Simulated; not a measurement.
Values are calculated unless marked as measured or tabulated.
Ionisation ladder of nickel, from Ni3+ to Ni7+. Each ion is in the ground configuration listed by NIST, and IE = E(next ion) - E(this ion). Code: a radial shooting solver on a logarithmic mesh with Libxc functionals. Model: non-relativistic Kohn-Sham, TPSS, spin-polarised, spherical densities, point nucleus; open shells are filled with parallel spins first; meta-GGA in the generalised Kohn-Sham scheme.

species  configuration  E (hartree)  IE, Delta-SCF (eV)  -e(HOMO) (eV)     HOMO  <r> HOMO (bohr)  IE, NIST (eV)       kind  error (eV)
Ni3+          [Ar] 3d7  -1506.02041              55.147         45.133  3d down            0.905           54.9  semi-emp.      +0.227
Ni4+          [Ar] 3d6  -1503.99381              76.580         65.529  3d down            0.851           76.1  semi-emp.      +0.520
Ni5+          [Ar] 3d5  -1501.17954              108.08         95.352    3d up            0.785            108  semi-emp.        +0.1
Ni6+          [Ar] 3d4  -1497.20779              134.75         121.11    3d up            0.750            132     theory        +2.7
Ni7+          [Ar] 3d3  -1492.25593              163.14         148.67    3d up            0.719            162     theory        +1.1

Reference values: NIST Atomic Spectra Database (exp. = measured, semi-emp. = semi-empirical, theory = theoretical value adopted there). Errors are taken from the NIST values before rounding. The ionisation energy per charge of the ion left behind rises most, in proportion, at Ni5+ ([Ar] 3d5), from 15.316 to 18.013 eV. Against the entries that are not theoretical the mean signed error is +0.4 % and the largest +0.7 %. Open shells are spherical and high-spin; term and fine-structure splittings are not resolved.

Run times: 6 timed runs behind this took 0.11 to 3.6 s of wall time each (median 0.14 s), on one thread (processor not recorded).
